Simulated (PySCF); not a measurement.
## Computed properties of Se(OMe)(SeH) (CH4OSe2), SMILES CO[Se][SeH]

Se(OMe)(SeH) (CH4OSe2), SMILES [Se](OC)[SeH]. The structure is a stationary point at ωB97X-D3(BJ)/def2-SVP. Other conformers were not sampled. All values are computed for the isolated molecule unless a solvent is named; none is compared with measurement here.

**Structure.** All 18 harmonic modes at ωB97X-D3(BJ)/def2-SVP (PySCF) are real, so it is a minimum. With heavy atoms numbered as in [Se:1]([O:2][CH3:3])[SeH:7], the shortest bond between them is O2–C3 at 1.413 Å and the longest Se1–Se7 at 2.298 Å.

**Vibrations.** The strongest infrared lines (harmonic, unscaled, degenerate partners summed) lie at 1117 cm⁻¹ (133 km/mol, O 51 %, C 43 %), 630 cm⁻¹ (60 km/mol, O 70 %, Se 16 %), 3028 cm⁻¹ (47 km/mol, H 97 %). The softest mode is at 92 cm⁻¹ and the zero-point energy is 32.2 kcal/mol.

**Electronic structure.** ωB97X/def2-TZVP (PySCF) places the frontier levels at -9.13 and 0.77 eV, a gap of 9.90 eV, and gives a dipole moment of 1.91 D and a mean polarisability of 68.5 bohr³. PBE/def2-TZVP (PySCF) at the same geometry gives -5.59 and -2.12 eV, so its gap is 6.43 eV narrower. An orbital gap is neither the optical nor the fundamental gap.

**Excitations.** TDA-ωB97X/def2-SVPD (PySCF) has S1 at 4.14 eV (299 nm, f = 0.007, weak); the most intense of the 10 singlets computed lies at 6.85 eV (f = 0.29). T1 (TDA) is at 3.53 eV, 0.61 eV under S1. TDA-PBE/def2-SVPD (PySCF) puts S1 at 3.67 eV. No vertical singlet excitation falls in the visible range (under 3.1 eV).

**NMR.** GIAO shifts at HF/pcSseg-1 (PySCF) (non-relativistic, atoms alike by connectivity averaged): ¹³C at 58.4 ppm against TMS; ¹H from 3.6 to 4.4 ppm against TMS.
